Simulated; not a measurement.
Breaking the Zn1–H2 bond in HIZn (SMILES [ZnH][I]) (multiplicity 1 held, fragments rigid). Energies count from the point at 1.531 Å.
Geometry at that point (charge 0, multiplicity 1):
| atom | x (Å) | y (Å) | z (Å) |
|---|---|---|---|
| Zn | 0.0000 | 0.0000 | -1.5252 |
| H | 0.0000 | 0.0000 | -3.0559 |
| I | 0.0000 | 0.0000 | 0.9210 |

Restricted levels (R-, RO-) in cc, def2 and unpolarised 6-31G sets keep to the state of the molecule at rest. Unrestricted levels (U-) break spin symmetry where that is lower. Active spaces are followed from a long bond inwards. Curves can end on different states.

Cores are frozen in the correlated methods. Filled d and f shells under p-block atoms count as core.

Programs: an electronic-structure code.  In def2 rows elements past Kr take small-core potentials, without spin–orbit coupling.

```tsv
level	energy at R = 4.898 Å (kcal/mol)
U-HF/def2-TZVPP	55.73
R-B3LYP/def2-TZVPP	109.05
U-B3LYP/def2-TZVPP	76.91
R-wB97X-V/def2-TZVPP	138.70
R-MP2/def2-TZVPP	114.24
R-SCS-MP2/def2-TZVPP	?
R-CCSD(T)/def2-TZVPP	66.69
CASSCF(2,2)/def2-TZVPP	65.87
FIC-MRCISD on CASSCF(2,2)/def2-TZVPP	75.76
```

At so long a bond, coupled cluster on a closed-shell reference breaks down: the R-CCSD(T) value of 66.69 kcal/mol, below the 75.76 of FIC-MRCISD, reflects a failure of the method and is not the bond's true energy.

**Question.** Complete the blanks.

**Answer.** 
- R-SCS-MP2/def2-TZVPP, energy at R = 4.898 Å (kcal/mol): 106.48

Doubts at one or more of the structures used: a spin-contaminated determinant (U-HF/def2-TZVPP, U-B3LYP/def2-TZVPP); a restricted determinant that unrestricted orbitals would lower (R-B3LYP/def2-TZVPP, R-wB97X-V/def2-TZVPP, R-MP2/def2-TZVPP, R-SCS-MP2/def2-TZVPP, R-CCSD(T)/def2-TZVPP); other coupled-cluster roots lie near (R-CCSD(T)/def2-TZVPP); T1 above 0.05 (R-CCSD(T)/def2-TZVPP).
